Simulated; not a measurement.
The numbers below are computed, except where a source is named.
All-electron atom: Pu74+ in [Ar] 3d2 (the NIST ground configuration). Level of theory: scalar-relativistic Kohn-Sham, PBE, spin-polarised, spherical densities, finite nucleus; open shells are filled with parallel spins first (spin-orbit coupling, left out, can overturn this in heavy ions); Fermi nuclear charge, rms radius 5.8948 fm (a radial shooting solver on a logarithmic mesh with Libxc functionals).

Radial electron density D(r) = 4 pi r^2 rho(r):

```
   r/bohr * D(r) (the largest magnitude, 169, reaches the edge; | marks zero)
 0.001731 |              *
 0.002148 |                   *
 0.002666 |                       *
 0.003309 |                            *
 0.004107 |                                  *
 0.005056 |                                      *
 0.006275 |                                          *
 0.007788 |                                           *
 0.009666 |                                           *
    0.012 |                                        *
  0.01477 |                                      *
  0.01833 |                                      *
  0.02275 |                                         *
  0.02824 |                                                *
  0.03477 |                                                      *
  0.04315 |                                                      *
  0.05355 |                                             *
  0.06646 |                                *
  0.08249 |                         *
   0.1016 |                           *
    0.126 |                             *
   0.1564 |                      *
   0.1942 |          *
    0.241 |  *
   0.2967 |*
   0.3682 *
    0.457 *
```

D(r) has 3 maxima, at r = 0.00824, 0.0386, 0.120 bohr, and minima at 0.0171, 0.0859 bohr, inside which lie 1.87, 10.69 electrons.

The run behind this took 0.12 s of wall time on one thread (processor not recorded).
